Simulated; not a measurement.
Program: an electronic-structure code. Geometries: PBE0-D4/def2-TZVP. ΔE: electronic, gas phase. CCSD(T)/CBS adds triple-zeta CCSD(T) − MP2 to the extrapolated MP2 energy (def2 sets, frozen cores). This one scheme is used for every species. Functionals use def2-TZVPP. B3LYP here is the variant with VWN-RPA as its local correlation; programs differ in this. Triplets are unrestricted, without spin–orbit coupling. One conformer a species, not always the lowest.

Consider the formal loss of a carbene: `BCN[SiH2]C` → `BCN[SiH3]` + `[CH2]` (triplet).

Question: Is it downhill or uphill in electronic energy at CCSD(T)/CBS, and by how much? (Estimate.)

Answer: Computed: Uphill: ΔE = +481.6 kJ/mol.

Question: What do these levels give: PBE-D4, r2SCAN-D4, PBE0-D4, ωB97X-V, B2PLYP, r2SCAN, B3LYP, HF/def2-TZVPP, MP2/def2-TZVPP, CCSD/def2-TZVPP, SCS-MP2/def2-QZVPP, CCSD/CBS(def2)? (Estimate.)

Answer: the program gave: PBE-D4 487.9, r2SCAN-D4 461.4, PBE0-D4 479.5, ωB97X-V 490.3, B2PLYP 470.5, r2SCAN 459.3, B3LYP 462.4, HF/def2-TZVPP 328.3, MP2/def2-TZVPP 483.5, CCSD/def2-TZVPP 457.4, SCS-MP2/def2-QZVPP 489.4, CCSD/CBS(def2) 470.0 kJ/mol.

Largest T1 diagnostic among the species: 0.011.

The D4 term adds +10.8 kJ/mol with B3LYP and +6.0 kJ/mol with PBE0; it sums over pairs of atoms, weighted by their polarisabilities, and B3LYP, whose exchange is more repulsive, gets the larger term. In def2-TZVPP, CCSD(T) changes the Hartree–Fock value by +140.7 kJ/mol (the triples alone add +11.6 kJ/mol) and MP2 changes it by +155.1 kJ/mol. From PBE to PBE0 (25 % exact exchange), in def2-TZVPP and without D4, ΔE moves by −7.5 kJ/mol.

Wall times of runs on species here (3 to 15 atoms): PBE-D4/def2-TZVPP single point (3 runs), 0.5 to 3.8 s each on 2 to 4 threads; CCSD(T)/def2-QZVPP single point, 5.5 s on 2 threads; MP2/def2-QZVPP single point (2 runs), 21 to 36 s each on 2 to 4 threads; CCSD(T)/def2-TZVPP single point (3 runs), 1 s to 18 min each on 2 to 4 threads. They ran on various AMD EPYC, Arm Neoverse and Intel Xeon processors. The hosts were shared, so the times are rough. The program was a development build.
